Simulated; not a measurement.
## Cost against result

Saddle point of CH$_{5}$GaOS, closed shell (CH₅GaOS ([CH3][O][GaH][SH]) → CH₄O ([CH3][OH]) + GaHS ([S][GaH]) (still joined by a long Ga–O bond); bonds formed: O2–H5; bonds broken: S4–H5; bonds weakened to dative contacts: Ga1–O2), PBE0-D4/def2-TZVP structure:

Ga1  (-0.743, -0.211, 1.575)
O2  (0.538, 0.040, 0.149)
C3  (0.442, -0.259, -1.228)
S4  (-0.543, 1.873, 1.853)
H5  (0.318, 1.211, 0.609)
H6  (-1.288, -1.629, 1.834)
H7  (1.368, 0.038, -1.726)
H8  (-0.395, 0.271, -1.697)
H9  (0.302, -1.334, -1.371)
(Å)

Barriers are electronic and count from the start structure reached by relaxing down the imaginary mode.

Program: an electronic-structure code. Basis: as named in each row. Cores are frozen in the correlated methods. Filled d shells of the heavier atoms are correlated. The def2 sets are not built for correlating such inner shells, so the correlated values are less sure here. B3LYP uses VWN-RPA correlation. Extrapolation: Hartree–Fock as exp(−7.88 √X), correlation as X^−2.97.

Times are rough, for one single point on 4 threads of a shared host (Intel Xeon).

The estimate by CCSD(T) at an estimated basis limit (MP2 extrapolated from triple and quadruple zeta, plus CCSD(T) − MP2 in triple zeta) is 114.9 kJ/mol.

```json
{"method": "HF", "basis": "STO-3G", "time (s)": "under 1", "barrier (kJ/mol)": "186.3", "method less estimate": "71.4"}
{"method": "SPW92", "basis": "def2-SVP", "time (s)": "under 1", "barrier (kJ/mol)": "62.8", "method less estimate": "-52.1"}
{"method": "PBE-D4", "basis": "def2-SVP", "time (s)": "2", "barrier (kJ/mol)": "80.2", "method less estimate": "-34.7"}
{"method": "B3LYP-D4", "basis": "6-31G", "time (s)": "2", "barrier (kJ/mol)": "94.3", "method less estimate": "-20.6"}
{"method": "PBE-D4", "basis": "STO-3G", "time (s)": "2", "barrier (kJ/mol)": "54.4", "method less estimate": "-60.5"}
{"method": "PBE0-D4", "basis": "def2-SVP", "time (s)": "2", "barrier (kJ/mol)": "95.5", "method less estimate": "-19.3"}
{"method": "SPW92", "basis": "def2-TZVPP", "time (s)": "2", "barrier (kJ/mol)": "70.5", "method less estimate": "-44.4"}
{"method": "PBE-D4", "basis": "def2-TZVPP", "time (s)": "4", "barrier (kJ/mol)": "87.6", "method less estimate": "-27.2"}
{"method": "BLYP-D4", "basis": "def2-TZVPP", "time (s)": "4", "barrier (kJ/mol)": "99.0", "method less estimate": "-15.9"}
{"method": "B3LYP-D4", "basis": "def2-TZVPP", "time (s)": "6", "barrier (kJ/mol)": "110.4", "method less estimate": "-4.5"}
{"method": "PBE0-D4", "basis": "def2-TZVPP", "time (s)": "6", "barrier (kJ/mol)": "102.8", "method less estimate": "-12.0"}
{"method": "BHLYP-D4", "basis": "def2-TZVPP", "time (s)": "6", "barrier (kJ/mol)": "129.1", "method less estimate": "14.2"}
{"method": "r2SCAN-D4", "basis": "def2-TZVPP", "time (s)": "6", "barrier (kJ/mol)": "99.6", "method less estimate": "-15.3"}
{"method": "CAM-B3LYP-D4", "basis": "def2-TZVPP", "time (s)": "6", "barrier (kJ/mol)": "117.8", "method less estimate": "2.9"}
{"method": "wB97M-V", "basis": "def2-SVP", "time (s)": "8", "barrier (kJ/mol)": "106.6", "method less estimate": "-8.3"}
{"method": "r2SCAN0-D4", "basis": "def2-TZVPP", "time (s)": "8", "barrier (kJ/mol)": "109.6", "method less estimate": "-5.3"}
{"method": "RPA on PBE", "basis": "def2-TZVPP", "time (s)": "8", "barrier (kJ/mol)": "116.5", "method less estimate": "1.6"}
{"method": "CCSD(T)", "basis": "def2-SVP", "time (s)": "9", "barrier (kJ/mol)": "120.8", "method less estimate": "5.9"}
{"method": "B2PLYP", "basis": "def2-TZVPP", "time (s)": "11", "barrier (kJ/mol)": "112.9", "method less estimate": "-2.0"}
{"method": "PBE-QIDH", "basis": "def2-TZVPP", "time (s)": "11", "barrier (kJ/mol)": "112.3", "method less estimate": "-2.6"}
{"method": "B97M-V", "basis": "def2-TZVPP", "time (s)": "12", "barrier (kJ/mol)": "111.6", "method less estimate": "-3.3"}
{"method": "wB97X-V", "basis": "def2-TZVPP", "time (s)": "12", "barrier (kJ/mol)": "121.2", "method less estimate": "6.4"}
{"method": "wB97M-V", "basis": "def2-TZVPP", "time (s)": "13", "barrier (kJ/mol)": "114.7", "method less estimate": "-0.1"}
{"method": "MP2", "basis": "def2-QZVPP", "time (s)": "36", "barrier (kJ/mol)": "107.8", "method less estimate": "-7.1"}
{"method": "CCSD(T)", "basis": "def2-TZVPP", "time (s)": "130", "barrier (kJ/mol)": "117.2", "method less estimate": "2.3"}
```

All methods are single points on the PBE0-D4 structures.

The T1 diagnostic stays at or below 0.016.

Labels in which every atom is bracketed show which atoms are joined, not bond orders.
